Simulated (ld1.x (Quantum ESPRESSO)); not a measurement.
polonium: variants of one RRKJ potential

Base potential:

```
Element                 : polonium (Po)
Generator               : ld1.x (Quantum ESPRESSO) 7.5
Type                    : norm-conserving RRKJ (Kleinman–Bylander form)
Functional              : PBE
Relativity              : fully relativistic
Frozen core             : [Xe] 4f14 5d10
Valence charge          : 6
Reference configuration : 6s2 6p1 (charge +3)
Partial waves           : 6p (bound): rc 1.75 bohr; 6s (bound): rc 1.35 bohr
Local potential         : the s channel
Core correction         : a·sin(br)/r model core inside 1.35 bohr
rho0                    : 0.02
```

Open shells are filled in proportion to 2j + 1 (rel_dist='average').

All-electron outer shells of the reference configuration (PBE, scalar-relativistic, ld1.x):

| shell | level (eV) | outermost node (bohr) | outermost maximum (bohr) |
| --- | --- | --- | --- |
| 6s | -43.63 | 0.95 | 1.74 |
| 6p | -29.98 | 1.10 | 2.10 |

Cutoffs, loose and tight: the cutoffs (Ry, on a coarse ladder) from which the occupation-weighted sum of valence levels, in a spherical-Bessel basis at the reference potential, stays within 10 and 1 mRy of its value at 400 Ry. They do not see the model core or the augmentation charge, which bear on the density cutoff. Test errors are all-electron minus pseudo excitation energies from the reference, over the configurations 6s2 6p4; 6s2 6p3; 6s2 6p2; 6s2 6p0; 6s0 6p6; 6s1 6p5; 6s2 6p3.5. A dash means not determined; rows that change the core or the reference have their own tests.

A true bound ghost makes a file unfit for plane-wave use even where its test errors are small: the radial tests pick states by their node count and pass the ghost by.

```csv
change,outcome,"cutoff, loose","cutoff, tight",bound ghosts,largest test error (meV)
base,generated,120 Ry,200 Ry,"p3/2, p1/2",-142
core correction none,generated,120 Ry,200 Ry,"p3/2, p1/2",+526
core correction a·sin(br)/r model core inside 0.56 bohr,generated,120 Ry,200 Ry,"p3/2, p1/2",-177
core correction a·sin(br)/r model core inside 0.66 bohr,generated,120 Ry,200 Ry,"p3/2, p1/2",-172
core correction a·sin(br)/r model core inside 0.78 bohr,generated,120 Ry,200 Ry,"p3/2, p1/2",-168
core correction a·sin(br)/r model core inside 0.94 bohr,generated,120 Ry,200 Ry,"p3/2, p1/2",-164
core correction a·sin(br)/r model core inside 1.06 bohr,generated,120 Ry,200 Ry,"p3/2, p1/2",-160
core correction a·sin(br)/r model core inside 1.22 bohr,generated,120 Ry,200 Ry,"p3/2, p1/2",-152
core correction a·sin(br)/r model core inside 1.30 bohr,generated,120 Ry,200 Ry,"p3/2, p1/2",-147
core correction a·sin(br)/r model core inside 1.48 bohr,generated,120 Ry,200 Ry,"p3/2, p1/2",-129
```

(1) What comes out with this change to the base: core correction a·sin(br)/r model core inside 1.64 bohr?

Answers

(1) outcome: generated; cutoff, loose: 120 Ry; cutoff, tight: 200 Ry; bound ghosts: p3/2, p1/2; largest test error (meV): -111.

Cost: 11 timed runs behind this took 1.9 to 2 s of wall time each (median 1.9 s), on one thread (processor not recorded).
